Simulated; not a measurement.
The numbers below are computed, except where a source is named.
Pa35+, 56 electrons, occupied as [Kr] 4d10 4f10 (the NIST ground configuration).

Code: a radial shooting solver on a logarithmic mesh with Libxc functionals. Model: Dirac Kohn-Sham, PBE, spin-unpolarised, spherical densities, point nucleus; open shells are shared between the two j in proportion to 2j + 1.

Energy parts (eV):
| part | energy |
|---|---|
| total | -725590.46 |
| kinetic | 888239.33 |
| electron-nucleus | -1802448.08 |
| Hartree | 200084.91 |
| exchange-correlation | -11466.63 |

Orbitals (lengths in bohr, moments of r in powers of bohr; r(max) is where P^2 peaks; r(90%) holds 90 % of the orbital's charge):
orbital     occ.  eigenvalue (eV)    r(max)      <r^2>  r(90%)      <r>
1s1/2          2        -114014.2  0.008271  0.0002695  0.0256  0.01386
2s1/2          2        -22182.02   0.04932   0.003978  0.0908  0.05742
2p1/2          2        -21422.86   0.03531   0.002749  0.0787  0.04658
2p3/2          4        -17792.28   0.04411   0.003914  0.0921  0.05667
3s1/2          2        -6455.020    0.1390    0.02561   0.220   0.1492
3p1/2          2        -6112.428    0.1288    0.02304   0.212   0.1402
3p3/2          4        -5273.491    0.1462    0.02909   0.237   0.1582
3d3/2          4        -4733.256    0.1125    0.02183   0.212   0.1364
3d5/2          6        -4561.753    0.1171    0.02344   0.219   0.1418
4s1/2          2        -2446.328    0.3063     0.1143   0.454   0.3182
4p1/2          2        -2292.223    0.3019     0.1133   0.456   0.3157
4p3/2          4        -2060.038    0.3340     0.1372   0.500   0.3479
4d3/2          4        -1815.540    0.3201     0.1332   0.501   0.3407
4d5/2          6        -1770.922    0.3290     0.1402   0.513   0.3499
4f5/2    4.28571        -1455.776    0.2749     0.1239   0.498   0.3284
4f7/2    5.71429        -1443.337    0.2786     0.1269   0.504   0.3325

The highest occupied level is 4f7/2 at -1443.3 eV. Summed over all electrons, <r^2> = 4.105 bohr^2, which gives a Langevin (diamagnetic) susceptibility term of -3.25 x 10^-6 cm^3/mol. For comparison, the ionisation energy in NIST's Atomic Spectra Database is 1450 eV (theoretical). In exact Kohn-Sham theory the highest level is minus the ionisation energy, but local and semilocal functionals leave it too shallow, through self-interaction and a potential that decays too fast; potentials with the right tail come closer.

Beside tabulated values, note that spin-unpolarised runs miss the spin-polarisation part of the exchange energy of open shells.

Timing: the calculation behind this took 0.14 s of wall time on one thread (processor not recorded).
